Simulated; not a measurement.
Species: Es94+. Configuration: [He] 2s2 4s1 (not the ground configuration).

Method: Dirac Kohn-Sham, PBE, spin-unpolarised, spherical densities, point nucleus; computed with a radial shooting solver on a logarithmic mesh with Libxc functionals.

Energy parts (eV):
total: -400855.21
kinetic: 586151.03
electron-nucleus: -993104.43
Hartree: 9161.67
exchange-correlation: -3063.48

Orbitals (lengths in bohr, moments of r in powers of bohr; r(max) is where P^2 peaks):
orbital,occ.,eigenvalue (eV),<r>,r(max)
1s1/2,2,-153070.2,0.01212,0.007019
2s1/2,2,-38787.54,0.04850,0.04221
4s1/2,1,-8798.717,0.2175,0.2219

The highest occupied level is 4s1/2 at -8798.7 eV. Summed over all electrons, <r^2> = 0.05977 bohr^2, which gives a Langevin (diamagnetic) susceptibility term of -0.0473 x 10^-6 cm^3/mol.

Time and hardware: the calculation behind this took 0.02 s on one thread (processor not recorded).
